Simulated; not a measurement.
Reactions of CH₄Cl₂GaN, SMILES `C[NH][Ga]([Cl])[Cl]`.

Program: an electronic-structure code. Geometries: PBE0-D4/def2-TZVP. ΔE: electronic, gas phase. CCSD(T)/CBS is the MP2 limit (def2-TZVPP, def2-QZVPP) plus CCSD(T) − MP2 in def2-TZVPP, frozen cores. This one scheme is used for every species. Functionals use def2-TZVPP. Triplets are unrestricted, without spin–orbit coupling. Elements past krypton have def2 core potentials. For Ga, I, Se, Te outer-core shells are correlated without core-valence functions, which leaves a few kJ/mol of doubt a bond. Scalar relativity is left out up to krypton. One conformer a species, not always the lowest.

```json
{"reaction": "`C[NH][Ga]([Cl])[Cl]` → `[Cl][GaH][Cl]` + `C=N`", "B2PLYP (kJ/mol)": "156", "CCSD(T)/CBS(def2) (kJ/mol)": "169"}
{"reaction": "`C[NH][Ga]([Cl])[Cl]` + `[TeH]CI` → `[Cl][Ga]([Cl])[I]` + `CNC[TeH]`", "B2PLYP (kJ/mol)": "-65", "CCSD(T)/CBS(def2) (kJ/mol)": "-58"}
{"reaction": "`C[NH][Ga]([Cl])[Cl]` → `[CH2]` (triplet) + `[NH2][Ga]([Cl])[Cl]`", "B2PLYP (kJ/mol)": "388", "CCSD(T)/CBS(def2) (kJ/mol)": "397"}
{"reaction": "`C[NH][Ga]([Cl])[Cl]` + CH₃SH → `C[S][Ga]([Cl])[Cl]` + CH₃NH₂", "B2PLYP (kJ/mol)": "-42", "CCSD(T)/CBS(def2) (kJ/mol)": "-42"}
{"reaction": "`C[NH][Ga]([Cl])[Cl]` + H₂S → `C[NH][Ga]([SH])[Cl]` + HCl", "B2PLYP (kJ/mol)": "31", "CCSD(T)/CBS(def2) (kJ/mol)": "27"}
{"reaction": "`C[NH][Ga]([Cl])[Cl]` + `O=C=NCF` → `O=C=[N][Ga]([Cl])[Cl]` + `CNCF`", "B2PLYP (kJ/mol)": "-57", "CCSD(T)/CBS(def2) (kJ/mol)": "-55"}
{"reaction": "`C[NH][Ga]([Cl])[Cl]` + H₂Se → `[Cl][Ga]([Cl])[SeH]` + CH₃NH₂", "B2PLYP (kJ/mol)": "-59", "CCSD(T)/CBS(def2) (kJ/mol)": "-56"}
{"reaction": "`C[NH][Ga]([Cl])[Cl]` + H₂S → `[SH][Ga]([Cl])[Cl]` + CH₃NH₂", "B2PLYP (kJ/mol)": "-44", "CCSD(T)/CBS(def2) (kJ/mol)": "-40"}
{"reaction": "`C[NH][Ga]([Cl])[Cl]` + `C#CC[SiH3]` → `C#CC[SiH2]C` + `[NH2][Ga]([Cl])[Cl]`", "B2PLYP (kJ/mol)": "-81", "CCSD(T)/CBS(def2) (kJ/mol)": "-84"}
```

Largest T1 diagnostic: 0.015, for `O=C=NCF`.

Wall times of runs on species here (2 to 13 atoms): PBE0-D4/def2-TZVPP single point (22 runs), 0.2 to 14 s each; CCSD(T)/def2-QZVPP single point (6 runs), 0.95 to 21 s each; MP2/def2-QZVPP single point (16 runs), 4.9 to 65 s each; PBE0-D4/def2-TZVP relaxation (22 runs), 0.6 s to 2.3 min each; CCSD(T)/def2-TZVPP single point (22 runs), 0.25 s to 6.1 min each; PBE0-D4/def2-TZVP vibrational analysis (21 runs), 1.5 s to 6.8 min each. They ran on 2 to 4 threads of various AMD EPYC, Arm Neoverse and Intel Xeon processors (where recorded). Some hosts were shared with other jobs. The program was a development build.
